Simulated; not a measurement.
Cm XXXII, configuration [Kr] 4d10 4f14 5s2 5p3 (the NIST ground configuration). All-electron calculation, non-relativistic Kohn-Sham, PBE, spin-polarised, spherical densities, point nucleus; open shells are filled with parallel spins first (spin-orbit coupling, left out, can overturn this in heavy ions); relativity is left out, which matters for an element this heavy. Program: a radial shooting solver on a logarithmic mesh with Libxc functionals.

Radial electron density D(r) = 4 pi r^2 rho(r):

```
   r/bohr * D(r) (the largest magnitude, 178, reaches the edge; | marks zero)
0.0007715 |*
 0.001005 | *
 0.001308 |  *
 0.001703 |    *
 0.002218 |       *
 0.002888 |           *
 0.003761 |                *
 0.004897 |                      *
 0.006377 |                             *
 0.008303 |                                   *
  0.01081 |                                     *
  0.01408 |                                     *
  0.01819 |                                   *
  0.02368 |                                    *
  0.03083 |                                           *
  0.04015 |                                                    *
  0.05228 |                                                      *
  0.06808 |                                                *
  0.08864 |                                               *
   0.1154 |                                                     *
   0.1503 |                                                *
   0.1957 |                                    *
   0.2548 |                                     *
   0.3318 |                                   *
   0.4286 |                   *
   0.5582 |       *
   0.7268 |   *
   0.9464 |*
    1.232 *
    1.605 *
```

D(r) has 4 maxima, at r = 0.0118, 0.0483, 0.122, 0.285 bohr, and minima at 0.0200, 0.0799, 0.214 bohr, inside which lie 1.91, 11.37, 31.34 electrons.

The run behind this took 0.24 s of wall time on one thread (processor not recorded).
